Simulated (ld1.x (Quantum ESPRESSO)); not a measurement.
PBE RRKJ dataset for iridium, scalar-relativistic all-electron reference.

* Element: iridium
* Generator: ld1.x (Quantum ESPRESSO) 7.5
* Type: norm-conserving RRKJ (Kleinman–Bylander form)
* Functional: PBE
* Relativity: scalar-relativistic
* Frozen core: [Kr] 4d10 4f14
* Valence charge: 17
* Reference configuration: 5s2 5p6 5d7 6s1 6p1
* Partial waves: 5s (bound): rc 1.00 bohr; 5p (bound): rc 1.70 bohr; 5d (bound): rc 1.80 bohr
* Local potential: all-electron potential smoothed inside 0.90 bohr (lloc = -1)
* Core correction: none

Occupied shells without a wave of their own: 6p, 6s. They enter only through the test configuration that unscreens the potential.

All-electron outer shells of the reference configuration (PBE, scalar-relativistic, ld1.x):

```json
{"shell": "4d", "level (eV)": "-292.88", "outermost node (bohr)": "0.21", "outermost maximum (bohr)": "0.42"}
{"shell": "5s", "level (eV)": "-99.90", "outermost node (bohr)": "0.50", "outermost maximum (bohr)": "0.89"}
{"shell": "4f", "level (eV)": "-64.09", "outermost node (bohr)": "–", "outermost maximum (bohr)": "0.39"}
{"shell": "5p", "level (eV)": "-56.62", "outermost node (bohr)": "0.54", "outermost maximum (bohr)": "1.01"}
{"shell": "5d", "level (eV)": "-8.93", "outermost node (bohr)": "0.59", "outermost maximum (bohr)": "1.29"}
{"shell": "6s", "level (eV)": "-7.63", "outermost node (bohr)": "1.17", "outermost maximum (bohr)": "2.35"}
{"shell": "6p", "level (eV)": "-2.11", "outermost node (bohr)": "1.39", "outermost maximum (bohr)": "3.34"}
```

(1) Does the generator finish with these settings?

Answers

(1) No. ld1.x (Quantum ESPRESSO) 7.5 stopped with "compute_chi: n is too large": the Bessel-function wave could not be built (negative determinant in compute_phi), and the routine for χ then failed on it.

Time and hardware: the run behind this lasted 0.13 s of wall time on one thread (processor not recorded).
